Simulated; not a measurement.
ZrCp2Cl2 (C10H10Cl2Zr). Charge 0, multiplicity 1. Geometry PBE-D4/def2-SVP; atoms count from 1.

```xyz
23

Zr   -0.575    0.333    0.205
C     0.680   -0.498   -1.822
C     0.205    0.802   -2.153
C    -1.222    0.742   -2.230
C    -1.624   -0.586   -1.937
C    -0.452   -1.353   -1.658
H     1.731   -0.793   -1.717
H     0.821    1.695   -2.319
H    -1.888    1.587   -2.439
H    -2.656   -0.948   -1.879
H    -0.429   -2.418   -1.393
C     1.245   -1.082    1.213
C     0.242   -0.993    2.215
C     0.161    0.366    2.643
C     1.138    1.113    1.924
C     1.798    0.228    1.026
H     1.554   -1.995    0.690
H    -0.389   -1.815    2.572
H    -0.547    0.769    3.376
H     1.315    2.190    2.012
H     2.607    0.499    0.336
Cl   -1.039    2.711    0.301
Cl   -2.675   -0.556    1.033
```

In the def2 sets Zr takes a core potential; there is no spin–orbit coupling.

Q: Estimate the Mulliken populations from the PBE0/def2-TZVP orbitals of the program.

A: 
| atom | charge (e) | d electrons |
| --- | --- | --- |
| Zr1 | 0.74 | 2.20 |
| C2 | -0.19 | – |
| C3 | -0.13 | – |
| C4 | -0.15 | – |
| C5 | -0.14 | – |
| C6 | -0.16 | – |
| H7 | 0.15 | – |
| H8 | 0.15 | – |
| H9 | 0.17 | – |
| H10 | 0.17 | – |
| H11 | 0.15 | – |
| C12 | -0.19 | – |
| C13 | -0.12 | – |
| C14 | -0.13 | – |
| C15 | -0.14 | – |
| C16 | -0.19 | – |
| H17 | 0.15 | – |
| H18 | 0.16 | – |
| H19 | 0.16 | – |
| H20 | 0.17 | – |
| H21 | 0.15 | – |
| Cl22 | -0.39 | – |
| Cl23 | -0.39 | – |
Mulliken values and Mayer orders depend strongly on the basis.

Q: And the Mayer bond orders between bonded heavy atoms (over 0.3)?

A: Zr1–C2 0.33 (2.53 Å); Zr1–C3 0.31 (2.53 Å); Zr1–C6 0.33 (2.52 Å); Zr1–C12 0.33 (2.52 Å); Zr1–C14 0.30 (2.55 Å); Zr1–C16 0.34 (2.51 Å); Zr1–Cl22 1.06 (2.42 Å); Zr1–Cl23 1.05 (2.43 Å); C2–C3 1.26 (1.42 Å); C2–C6 1.22 (1.43 Å); C3–C4 1.25 (1.43 Å); C4–C5 1.32 (1.42 Å); C5–C6 1.27 (1.43 Å); C12–C13 1.27 (1.42 Å); C12–C16 1.19 (1.43 Å); C13–C14 1.26 (1.43 Å); C14–C15 1.29 (1.42 Å); C15–C16 1.28 (1.42 Å).
